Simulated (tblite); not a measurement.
C8H8N (doublet state).
Atom-mapped SMILES: `[H]/[N:1]=[C:2]\[CH2:3][C:4]1=[CH:5][C@@H:6]2[C@@H:7]3[C@H:8]1[C@H:9]23` (hydrogens: H10 on N1; H11, H12 on C3; H13 on C5; H14 on C6; H15 on C7; H16 on C8; H17 on C9)

Computed geometry: GFN2-xTB, gas phase. This method treats the open shell by occupation alone, without spin polarisation.

Question: What internal coordinates does the optimisation give?

Answer: 
```tsv
bond	length (Å)	order
N1=C2	1.213	double
C2–C3	1.485	single
C3–C4	1.483	single
C4=C5	1.340	double
C5–C6	1.488	single
C6–C7, C6–C9	1.517	single
C7–C8, C8–C9	1.515	single
C4–C8	1.496	single
C7–C9	1.456	single
N1–H10	1.022	single
C3–H11, C3–H12	1.092	single
C5–H13	1.072	single
C6–H14	1.079	single
C7–H15, C9–H17	1.070	single
C8–H16	1.080	single
```

Bonds in one row agree within 0.01 Å and their mean is given. Orders are formal, as drawn. A selection of angles:
```tsv
angle	degrees
N1–C2–C3	142.8
C2–C3–C4	109.2
C3–C4–C5	130.9
C3–C4–C8	123.7
C5–C4–C8	104.9
C4–C5–C6	105.6
C5–C6–C7	108.8
C7–C6–C9	57.4
C6–C7–C8	89.0
C6–C7–C9	61.3
C8–C7–C9	61.1
C7–C8–C9	57.4
C4–C8–C7	109.1
H10–N1–C2	129.3
```

Torsions: N1–C2–C3–C4 7° (synperiplanar); C2–C3–C4–C5 100° (anticlinal); C3–C4–C5–C6 -174° (antiperiplanar); C4–C5–C6–C7 31° (synclinal); C5–C6–C7–C8 -44° (synclinal); C6–C7–C8–C9 -57° (synclinal); C7–C8–C9–C6 57° (synclinal); C3–C4–C8–C7 144° (anticlinal); C5–C6–C9–C8 43° (synclinal); C6–C7–C9–C8 106° (anticlinal); H10–N1–C2–C3 -1° (synperiplanar).

The C–C distances run from 1.340 Å (C4=C5, drawn double) to 1.517 Å (C7–C8, drawn single), a spread of 0.177 Å. The 5-membered ring C4–C5–C6–C7–C8 has internal angles of 89.0° to 109.1° (sum 517°, against 540° for a flat polygon); it is puckered, 0.21 Å rms from its mean plane, widest ring torsion 44°. The 5-membered ring C4–C5–C6–C9–C8 has internal angles of 89.1° to 108.9° (sum 517°, against 540° for a flat polygon); it is puckered, 0.21 Å rms from its mean plane, widest ring torsion 44°. The 3-membered ring C7–C8–C9 has internal angles of 57.4° to 61.4°. C5 (carbon bonded to 2 C and H) is planar (angles 129.6°, 124.8° and 105.6°, sum 360.0°, 0.00 Å off the plane of its three neighbours). C4 (carbon bonded to 3 C) is planar (angles 130.9°, 123.7° and 104.9°, sum 359.6°, 0.05 Å off the plane of its three neighbours). The 3-membered ring C6–C7–C9 has internal angles of 57.4° to 61.3°.

Point group: C1 (no symmetry element, even within 0.4 Å). Its GFN2-xTB frequencies are all real (lowest 39 cm⁻¹).

One conformer stands for the species.

Wall-clock times with 17 atoms in the input: GFN2-xTB geometry optimisation, 1.4 s; GFN2-xTB harmonic vibrations run, 2.1 s. They ran on one thread of Intel Xeon at 2.5 GHz. Each time covers all that its run computed. The hosts were shared with other jobs.
